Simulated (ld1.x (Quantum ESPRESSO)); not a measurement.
# An odd input for ld1.x (Quantum ESPRESSO) 7.5 (plutonium)

Command:

```bash
ld1.x < Pu.in > Pu.out
```

Input:

```
&input
   title='Pu', zed=94., rel=1, dft='PBESOL', iswitch=3, latt=1,
   config='[Rn] 5f6 6d0 7s1.75 7p0',
   nld=4, rlderiv=2.85, eminld=-6.0, emaxld=5.0, deld=0.02
 /
 &inputp
   pseudotype=3, lpaw=.true., tm=.true., lloc=-1, rcloc=2.20,
   nlcc=.true., new_core_ps=.true., rcore=1.20,
   which_augfun='BESSEL', rmatch_augfun=1.25,
   file_pseudopw='Pu.UPF', file_wfcaegen='ae.wfc', file_wfcncgen='nc.wfc', file_beta='beta', file_chi='chi', file_wfcusgen='us.wfc'
 /
8
6S  1  0   2.00   0.00  1.80  2.20  0.0
7S  2  0   1.75   0.00  1.80  2.20  0.0
6P  2  1   6.00   0.00  2.30  2.55  0.0
7P  3  1   0.00   0.00  2.30  2.55  0.0
6D  3  2   0.00   0.00  1.95  2.60  0.0
6D  3  2   0.00   3.40  1.95  2.60  0.0
5F  4  3   6.00   0.00  1.50  1.80  0.0
5F  4  3   0.00   1.20  1.50  1.80  0.0
 &test
   configts(1)='5f6 6s2 6p6 6d0 7s1.75 7p0'
 /
```

Output:

```
Program LD1 v.7.5

 %%%%%%%%%%%%%%%%%%%%%%%%%%%%%%%%%%%%%%%%%%%%%%%%%%%%%%%%%%%%%%%%%%%%%%%%%%%%%%
     Error in routine ld1_readin (1):
     Latter correction not implemented in PAW
 %%%%%%%%%%%%%%%%%%%%%%%%%%%%%%%%%%%%%%%%%%%%%%%%%%%%%%%%%%%%%%%%%%%%%%%%%%%%%%

     stopping ...
```

Task: This input was made by a single change from one that runs to its end. What was changed?

Result: The change: Latter correction switched on. The program refuses the input: "ld1_readin: Latter correction not implemented in PAW".
